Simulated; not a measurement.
One change: `FCOB[SiH2]S` becomes `FBOCF`.

PBE0-D4/def2-TZVP geometries, multiplicity 1. Each molecule was computed in one conformer, which needn't be the lowest.

| property | `FCOB[SiH2]S` |
| --- | --- |
| HOMO–LUMO gap (B3LYP/def2-TZVPP) / eV | 5.24 |
| HOMO energy (ωB97M-V/def2-TZVPP) / eV | -9.33 |
| LUMO energy (ωB97M-V/def2-TZVPP) / eV | 0.39 |
| HOMO energy (B3LYP/def2-TZVPP) / eV | -6.96 |
| size of the dipole moment (PBE/def2-TZVPP) / D | 2.75 |
| size of the dipole moment (ωB97M-V/def2-TZVPP) / D | 2.98 |

Problem. What does the change do to each property? (Best estimate.)

Solution. The program gave:
```
                                          property  `FBOCF`  shift
             HOMO–LUMO gap (B3LYP/def2-TZVPP) / eV     9.12   3.88
             HOMO energy (ωB97M-V/def2-TZVPP) / eV   -12.10  -2.77
             LUMO energy (ωB97M-V/def2-TZVPP) / eV     1.81   1.42
               HOMO energy (B3LYP/def2-TZVPP) / eV    -9.46  -2.50
    size of the dipole moment (PBE/def2-TZVPP) / D     2.03  -0.72
size of the dipole moment (ωB97M-V/def2-TZVPP) / D     2.20  -0.78
```

With PBE0 the HOMO falls by 2.48 eV and the LUMO rises by 1.49 eV, so the gap widens by about 3.97 eV. PBE moves the HOMO by -1.98 eV and ωB97M-V by -2.77 eV. Dipoles are sizes alone; their direction can turn.

B3LYP here is the variant with VWN-RPA as its local correlation; programs differ in this.

Positive LUMOs are unbound, so they and the gaps depend on the basis.

Wall-clock times of runs on species here (8 to 12 atoms): PBE0-D4/def2-TZVPP single point (2 runs), 2.2 to 4.8 s each on 2 threads, plus one NVIDIA H100 GPU for one of the runs; PBE0-D4/def2-TZVP vibrational analysis, 2.9 min on 2 threads. They ran on AMD EPYC 7R13 or Arm Neoverse N1. The hosts and some GPUs were shared, and the program was a development build.
